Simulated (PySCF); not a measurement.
The PySCF input:
```python
from pyscf import gto, scf, dft

mol = gto.M(
    atom='''
Cl   -0.000000   -0.000000   -2.279688
I     0.000000    0.000000    0.731221
''',
    basis='6-311g**',
    charge=-1,
    spin=1,
    verbose=3,
)

mf = dft.UKS(mol)
mf.xc = 'b3lyp'
mf.kernel()
```

Task: What is the computed number of basis functions (B3LYP/6-311G** in PySCF)?

Result: 88

Task: What <S^2> does B3LYP/6-311G** give?

Result: 0.752

Task: What is the computed HOMO energy (B3LYP/6-311G**)?

Result: -1.69 eV

Task: What is the computed total energy (B3LYP/6-311G**)?

Result: -7379.8554 Eh

These values belong to the state on which the SCF converged, which isn't shown to be the lowest.
